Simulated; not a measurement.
Species: Np. Configuration: [Rn] 5f1.75 6d1 7s2 7p2.25 (fractional occupations, a model configuration).

All-electron calculation, scalar-relativistic Kohn-Sham, PBE, spin-unpolarised, spherical densities, point nucleus. Program: a radial shooting solver on a logarithmic mesh with Libxc functionals.

Energy parts (eV):
| part | energy |
|---|---|
| total | -782778.75 |
| kinetic | 926313.57 |
| electron-nucleus | -1985153.58 |
| Hartree | 289129.82 |
| exchange-correlation | -13068.56 |

Orbitals (lengths in bohr, moments of r in powers of bohr; r(max) is where P^2 peaks):
orbital  occ.  eigenvalue (eV)    r(max)
1s          2        -119247.3  0.007952
2s          2        -22403.82   0.04745
2p          6        -18529.51   0.04071
3s          2        -5691.763    0.1344
3p          6        -4619.871    0.1376
3d         10        -3709.395    0.1125
4s          2        -1474.523    0.2992
4p          6        -1124.731    0.3205
4d         10        -779.3067    0.3234
4f         14        -415.2262    0.2804
5s          2        -343.9598    0.6200
5p          6        -234.9833    0.6893
5d         10        -121.5799    0.7762
6s          2         -62.8740     1.297
6p          6         -34.7260     1.527
5f       1.75         -18.1404    0.9857
6d          1          -8.4338     2.044
7s          2          -8.0164     3.014
7p       2.25          -3.0715     3.971

The highest occupied level is 7p at -3.071 eV. Summed over all electrons, <r^2> = 130.8 bohr^2, which gives a Langevin (diamagnetic) susceptibility term of -104 x 10^-6 cm^3/mol.

The calculation behind this took 0.28 s on one thread (processor not recorded).
